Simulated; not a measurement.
Question: The mean radii <r> (bohr) of the occupied orbitals of an atom or ion are listed with their occupations. Method: non-relativistic Kohn-Sham, PBE, spin-polarised, spherical densities, point nucleus; computed with a radial shooting solver on a logarithmic mesh with Libxc functionals.

orbital  occ.      <r>
1s          2  0.01801
2s          2  0.07565
2p          6  0.06387
3s          2   0.1897
3p          6   0.1803
3d         10   0.1569
4s          2   0.4090
4p          6   0.4100
4d         10   0.4093
4f         14   0.4018

Name the element and its charge. Open shells, if any, are filled with parallel spins first.

Answer: Z = 84, polonium, charge +24: Po24+ in [Kr] 4d10 4f14. The 1s radius gives Z: for a bare nucleus <r> = 1.5/Z, 0.01786 bohr for Z = 84, and screening makes it slightly larger (0.01801 here). The occupations add up to 60, and the charge is Z minus that.

Cost: the run behind this needed 0.16 s of wall time on one thread (processor not recorded).
